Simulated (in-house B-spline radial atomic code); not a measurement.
How G0W0 and RPA depend on the start: Es6+

Configuration [Rn] 5f7, highest spin. Computed with a B-spline radial code for spherical atoms: all electrons, scalar-relativistic (spin-free one-electron X2C), finite nucleus, each spin shell either full or empty, empty states to l = 9 with an (l + 1/2)⁻⁴ tail; G0W0 by contour deformation at full frequency.

Without the two-electron picture change, the correlation of inner shells comes somewhat too large for so heavy an element.

```
            start  mean-field 5f up (eV)  G0W0 (eV)  QP weight  RPA correlation (Eh)
     Hartree-Fock                 -99.31     -99.06      0.966                -8.348
         LDA VWN5                 -88.61     -98.14      0.880               -8.8454
              PBE                 -88.49     -98.07      0.880               -8.8399
             PBE0                 -91.50     -98.44      0.943               -8.7061
           r2SCAN                 -89.22          ?          ?                     ?
            HSE06                 -91.07     -98.44      0.939               -8.7146
  B3LYP (VWN-RPA)                 -90.73     -98.49      0.937               -8.7335
             SCAN                 -88.65     -98.40      0.908               -8.7722
             TPSS                 -88.51     -98.20      0.890                -8.821
        BHandHLYP                 -94.17     -98.74      0.954               -8.5811
        CAM-B3LYP                 -92.67     -98.70      0.950               -8.6876
          LC-wPBE                 -93.82          ?          ?                     ?
            wB97X                 -93.78     -98.56      0.955               -8.6695
           PBEsol                 -88.48     -98.08      0.879               -8.8422
             BLYP                 -88.11     -98.15      0.868                -8.841
          r2SCAN0                 -92.05     -98.57      0.947               -8.6444
LDA exchange-only                 -86.92     -98.23      0.808               -8.8442
```

Task: What G0W0 level, weight and RPA correlation energy follow from the LC-wPBE start?

Result: G0W0 level -98.69 eV, weight 0.955, RPA correlation -8.7045 hartree.

Task: What G0W0 level, weight and RPA correlation energy follow from the r2SCAN start?

Result: G0W0 level -98.35 eV, weight 0.918, RPA correlation -8.7499 hartree.

Task: How much of the dependence on the start does G0W0 remove?

Result: The mean-field levels span 12.4 eV and the G0W0 levels 0.986 eV. Against 97 ± 2 eV (NIST, tabulated theory) the G0W0 removal energies are off by +1.07 to +2.06 eV, with spin-orbit coupling, Breit and QED terms left out.

Cost: 13 timed runs behind this needed 8.3 to 12 s of wall time each (median 10 s), on one thread (processor not recorded).
